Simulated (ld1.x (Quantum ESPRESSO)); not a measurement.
**An all-electron radial function and its pseudo partner (americium (Am))**

Columns: radius, all-electron u(r) and pseudo u(r) of the 6s shell (level -64.55 eV) of americium in the configuration [Xe] 4f14 5d10 5f7 6s2 6p6 6d0 7s0 7p0; Wu–Cohen, scalar-relativistic, TM semilocal scheme, ld1.x (Quantum ESPRESSO) 7.5.

| r (bohr) | all-electron | pseudo |
| --- | --- | --- |
| 0.180 | -0.1953 | -0.0466 |
| 0.360 | 0.1191 | -0.1160 |
| 0.540 | 0.5583 | -0.2380 |
| 0.720 | 0.0414 | -0.4411 |
| 0.900 | -0.5778 | -0.7102 |
| 1.080 | -0.9320 | -0.9443 |
| 1.260 | -1.0307 | -1.0307 |
| 1.440 | -0.9721 | -0.9721 |
| 1.620 | -0.8410 | -0.8410 |
| 1.800 | -0.6899 | -0.6899 |
| 1.980 | -0.5462 | -0.5462 |
| 2.160 | -0.4219 | -0.4219 |
| 2.340 | -0.3198 | -0.3198 |
| 2.520 | -0.2389 | -0.2389 |
| 2.700 | -0.1763 | -0.1763 |
| 2.880 | -0.1289 | -0.1289 |
| 3.060 | -0.0936 | -0.0936 |
| 3.240 | -0.0676 | -0.0676 |
| 3.420 | -0.0486 | -0.0486 |
| 3.600 | -0.0348 | -0.0348 |
| 3.780 | -0.0249 | -0.0249 |
| 3.960 | -0.0177 | -0.0177 |
| 4.140 | -0.0126 | -0.0126 |
| 4.320 | -0.0089 | -0.0089 |
| 4.500 | -0.0063 | -0.0063 |
| 4.680 | -0.0044 | -0.0044 |

Task: How many radial nodes do the two functions have?

Result: The all-electron 6s function has n − l − 1 = 5 (the table is too coarse to show those close to the nucleus); the pseudo-wave has 0, since the states of the same l below it are removed with the core.

Task: At about which radius was the pseudo-wave matched?

Result: 1.35 bohr, where the columns begin to agree (steps of 0.18 bohr).

Task: Is the pseudo-wave norm-conserving?

Result: Yes: the TM semilocal scheme keeps the norm inside the radius equal to the all-electron one, which fixes the energy derivative of the logarithmic derivative at the level.

Time and hardware: the run behind this took 2.8 s of wall time on one thread (processor not recorded).
